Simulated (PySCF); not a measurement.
Predicted spectroscopic data

[PySCF 2.14: J: B3LYP/pcJ-1; geometry from PBE0-D3(BJ)/def2-SVP; PBE0/pcSseg-1 with gauge-including orbitals; one averaged value for each set of equivalent atoms; non-relativistic Hamiltonian; one computed conformer; gas phase]

References, each an isolated molecule treated in the same way: ¹H, ¹³C against TMS. Multiplet labels drop J under 1 Hz and among equivalent protons, and merge close values. Unscaled 3J(H,H) run several per cent high. Where no couplings were computed, multiplicities follow the n + 1 count of equivalent neighbours, and m marks all less simple cases (inequivalent or close neighbours, rings, F or P nearby). Shifts are as computed. Against solution values, carbons near 30 ppm lie about +2 ppm off and those near 130 ppm about +5 ppm. Of 1211 compounds with measured shifts, 218 miss one by over three times the rms of a fit or turn the order of signals round; such compounds aren't used in these exercises.

**1.** SMILES O(C)c1cccc(C)c1, C$_{8}$H$_{10}$O. ¹H NMR (400 MHz, computed): δ 7.27 (m, 1H), 6.89 (s, 1H), 6.83 (d, 1H), 6.43 (d, 1H), 3.64 (s, 3H), 2.32 (s, 3H). ¹³C{¹H} NMR (computed): δ 164.7, 144.6, 134.7, 125.8, 122.7, 108.9, 53.7, 23.3.

**2.** `C(C#CC#C)#C`, C$_{6}$H$_{2}$. ¹H NMR (400 MHz, computed): δ 1.59 (s, 2H). ¹³C{¹H} NMR (computed): δ 73.4 (C), 69.6 (CH), 64.3 (C).

Wall time of the runs: PBE0/pcSseg-1 NMR shielding (2 runs, 8 to 19 atoms), 6.7 to 35 s each; B3LYP/pcJ-1 indirect spin-spin coupling (8 atoms), 28 s. They ran on one thread (processor not recorded). Each time covers all that its run computed.
